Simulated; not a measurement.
**Reading a saddle point**

A first-order saddle point of CH₁₃FSi₄, singlet, PBE0-D4/def2-TZVP, with one imaginary mode of 1071i cm⁻¹:

```xyz
19
angstrom
Si -0.1549 -0.4192 0.0557
Si 2.2723 0.5013 -0.2824
Si -0.6773 1.7830 -0.7042
Si -1.3292 -0.3725 2.0818
C -0.7085 -1.5403 -1.3351
H 1.5329 -0.9182 0.4691
F 0.9293 -1.8992 0.8909
H 2.2102 0.5667 -1.7630
H 2.0845 1.8411 0.3269
H 3.6164 -0.0166 0.1138
H -2.1135 1.6963 -1.1077
H 0.0920 2.3159 -1.8634
H -0.5753 2.7601 0.4144
H -2.5326 0.4944 1.9468
H -1.7484 -1.7331 2.5064
H -0.4442 0.2194 3.1204
H -1.6623 -1.1884 -1.7348
H 0.0215 -1.5235 -2.1485
H -0.8129 -2.5675 -0.9872
```

Computed with an electronic-structure code (basis: def2-TZVPP and def2-QZVPP); correlated methods freeze the cores. Extrapolation: Hartree–Fock as exp(−7.88 √X), correlation as X^−2.97.

Task: Which contacts change along the imaginary mode, and what lies on either side? (Judge from chemistry; the calculation decides.)

Result: Computed: The step is CH₁₂Si₄ ([CH3][Si]([SiH3])([SiH3])[SiH3]) + HF → CH₉FSi₃ ([CH3][Si]([F])([SiH3])[SiH3]) + SiH₄, with the molecules in contact on both sides. Shortening one way: Si1–F7, Si2–H6; lengthening the same way: Si1–Si2, H6–F7.
| pair | one side (Å) | saddle (Å) | other side (Å) |
| --- | --- | --- | --- |
| Si1–F7 | 3.72 | 2.02 | 1.62 |
| Si2–H6 | 2.78 | 1.77 | 1.48 |
| Si1–Si2 | 2.34 | 2.62 | 4.16 |
| H6–F7 | 0.93 | 1.23 | 3.00 |

Task: Which side is lower, and how far does the saddle lie above each? (Judge from chemistry; the value comes from the calculation.)

Result: The calculation gives: The side with Si1–F7, Si2–H6 short is lower by 1.094 eV; the saddle lies 2.987 eV above it and 1.893 eV above the other (CCSD(T) at an estimated basis limit (MP2 extrapolated from triple and quadruple zeta, plus CCSD(T) − MP2 in triple zeta); electronic energies).

The T1 diagnostic stays at or below 0.015.

Labels in which every atom is bracketed show which atoms are joined, not bond orders.

For scale, one of the runs: CCSD(T)/def2-TZVPP, 412 basis functions, launched by `dft run in.yaml --threads 4 --pin off --events-out ev --progress --plain --max-ram 66560MiB --backend cuda --devices 0, --max-vram 37GiB`. Hardware: 4 CPU threads of an AMD EPYC 7R13 and a share of one NVIDIA H100, shared host. Wall time 21 s; peak host memory 1 GiB.
